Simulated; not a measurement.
Results of a calculation; reference values are marked as such.
Ni, configuration [Ar] 3d8 4s2 (the NIST ground configuration).

Code: a radial shooting solver on a logarithmic mesh with Libxc functionals. Model: Dirac Kohn-Sham, exchange-only B88, spin-unpolarised, spherical densities, finite nucleus; open shells fill j = l - 1/2 first; Fermi nuclear charge, rms radius 3.7757 fm.

Energy parts (eV):
total: -41351.099
kinetic: 42051.144
electron-nucleus: -99399.475
Hartree: 17692.338
exchange: -1695.106

Orbitals (lengths in bohr, moments of r in powers of bohr; r(max) is where P^2 peaks):
orbital	occ.	eigenvalue (eV)	<1/r>	<r^2>	r(max)	<r^4>
1s1/2	2	-8211.754	28.09	0.003935	0.03539	0.00003982
2s1/2	2	-980.7280	6.097	0.07076	0.2046	0.008726
2p1/2	2	-855.5559	6.050	0.05583	0.1630	0.006339
2p3/2	4	-838.0556	5.925	0.05740	0.1656	0.006666
3s1/2	2	-109.8831	1.925	0.6330	0.6391	0.6544
3p1/2	2	-71.7941	1.794	0.7041	0.6412	0.8807
3p3/2	4	-69.5782	1.764	0.7228	0.6490	0.9293
3d3/2	4	-8.0647	1.363	1.395	0.6270	6.125
3d5/2	4	-7.8257	1.354	1.420	0.6298	6.387
4s1/2	2	-4.9739	0.4595	9.575	2.242	167.7

The highest occupied level is 4s1/2 at -4.974 eV. For comparison, the ionisation energy in NIST's Atomic Spectra Database is 7.640 eV (measured). In exact Kohn-Sham theory the highest level is minus the ionisation energy, but local and semilocal functionals leave it too shallow, through self-interaction and a potential that decays too fast; potentials with the right tail come closer. The density falls to 0.001 e/bohr^3 at r = 4.35 bohr. Summed over all electrons, <r^2> = 36.47 bohr^2, which gives a Langevin (diamagnetic) susceptibility term of -28.9 x 10^-6 cm^3/mol. The electron density at the nucleus is 1.962e+04 e/bohr^3.

Beside tabulated values, note that spin-unpolarised runs miss the spin-polarisation part of the exchange energy of open shells.

Run time: the calculation behind this took 0.22 s of wall time on one thread (processor not recorded).
